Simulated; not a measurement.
The numbers below are computed, except where a source is named.
Question: Species: Fm0.75+. Configuration: [Xe] 4f14 5d10 5f12 6s1.25 6p6 7s2 (fractional occupations, a model configuration). Code: a radial shooting solver on a logarithmic mesh with Libxc functionals. Model: scalar-relativistic Kohn-Sham, PBE, spin-unpolarised, spherical densities, finite nucleus; Fermi nuclear charge, rms radius 5.89 fm (estimated from 0.836 A^(1/3) + 0.57 fm). Some entries of the table are withheld. Estimate them.

orbital  occ.  eigenvalue (Ry)  <1/r> (bohr^-1)
1s          2        -10478.63            143.7
2s          2        -2025.430            33.95
2p          6        -1628.390            26.91
3s          2        -525.0986            12.40
3p          6        -416.9401            10.45
3d         10        -334.8391            9.593
4s          2        -140.4432            5.436
4p          6        -105.2332            4.666
4d         10        -73.95031            4.208
4f         14        -42.31160            3.869
5s          2        -32.70684            2.516
5p          6        -21.42118              (1)
5d         10        -10.71946              (2)
6s       1.25         -5.04951            1.066
6p          6         -2.43947           0.8176
5f         12         -1.02722            1.228
7s          2         -0.67402           0.3664

Answer: 
(1) 5p <1/r> (bohr^-1): 2.135
(2) 5d <1/r> (bohr^-1): 1.793

Run time: the run behind this needed 0.2 s (wall time) on one thread (processor not recorded).
